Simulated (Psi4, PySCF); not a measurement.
H$_{6}$BP (SMILES B.P), singlet, at a GFN2-xTB geometry. Base run: PBE0/6-31G*, TDA run with PySCF.

PySCF was given this input:
```python
from pyscf import gto, scf, dft, tdscf

mol = gto.Mole()
mol.atom = '''
    B     0.45981719    1.06059716    0.72814062
    H     1.59393083    0.79080725    0.97315268
    H     0.33490338    2.00020334    0.00663664
    H    -0.24359546    1.09609815    1.68885992
    P    -0.18166544   -0.41902272   -0.28767517
    H     0.41388956   -0.76162515   -1.49216851
    H    -1.48827397   -0.44559527   -0.75128539
    H    -0.18495869   -1.69753335    0.24922903
'''
mol.basis = '6-31g*'
mol.verbose = 3
mol.build()

mf = dft.RKS(mol)
mf.xc = 'pbe0'
mf.kernel()
td = mf.TDA()
td.nstates = 5
td.kernel()
td.analyze()
```

Programs used: Psi4, PySCF; a row that names a program was run with it.

Variants of this job, named by their change:

```
change                           first excitation (eV)  oscillator strength of the first  second (eV)
-------------------------------  ---------------------  --------------------------------  -----------
base                                              7.94                             0.000         8.06
basis = def2-SVPD                                    ?                                 ?            ?
basis = 6-31G                                     8.05                             0.000         8.17
nstates = 2                                       7.94                             0.000         8.06
guess vectors = 13 for 5 states                   7.94                             0.000         8.06
functional = b3lyp                                   ?                             0.000            ?
code = psi4                                       7.94                             0.000         8.06
functional = wb97x                                8.69                             0.000         8.74
functional = lc_wpbe                              8.95                             0.000         8.96
functional = pbe                                  7.09                             0.000         7.28
functional = camb3lyp                                ?                             0.000            ?
```

Task: Fill in the missing entries.

Result: 
- basis = def2-SVPD, first excitation (eV): 7.73
- basis = def2-SVPD, oscillator strength of the first: 0.003
- basis = def2-SVPD, second (eV): 7.73
- functional = b3lyp, first excitation (eV): 7.79
- functional = b3lyp, second (eV): 7.92
- functional = camb3lyp, first excitation (eV): 8.40
- functional = camb3lyp, second (eV): 8.48

An iterative solver can miss low states, so a row lists the states that it found.
